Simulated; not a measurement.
Charge is removed step by step from the 5p3/2 level of neutral californium, starting from [Kr] 4d10 4f14 5s2 5p(1/2: 2, 3/2: 4) 5d10 5f10 6s2 6p6 7s2. Method: Dirac Kohn-Sham, PBEsol, spin-unpolarised, spherical densities, finite nucleus; open shells fill j = l - 1/2 first; Fermi nuclear charge, rms radius 5.84 fm (estimated from 0.836 A^(1/3) + 0.57 fm); computed with a radial shooting solver on a logarithmic mesh with Libxc functionals.

removed (e)	E - E(0) (eV)	eigenvalue (eV)	E minus straight line (eV)
0	0.000	-240.95	0.000
0.1	24.168	-242.41	-0.713
0.2	48.484	-243.92	-1.276
0.3	72.953	-245.47	-1.687
0.4	97.579	-247.05	-1.942
0.5	122.37	-248.67	-2.036
0.6	147.31	-250.32	-1.967
0.7	172.43	-252.00	-1.732
0.8	197.71	-253.70	-1.328
0.9	223.17	-255.44	-0.751
1	248.80	-257.20	0.000

Removing the whole electron costs 248.80 eV by Delta-SCF, against 240.95 eV from minus the eigenvalue at the starting occupation. Slater's transition state (half an electron removed) gives 248.67 eV. Integrating minus the eigenvalue over the occupation (Janak's theorem) gives 248.80 eV. The mean slope of the eigenvalue, de/dn, is 16.2 eV per electron.

Run times: 11 timed runs behind this took 0.22 to 0.34 s of wall time each (median 0.26 s), on one thread (processor not recorded).
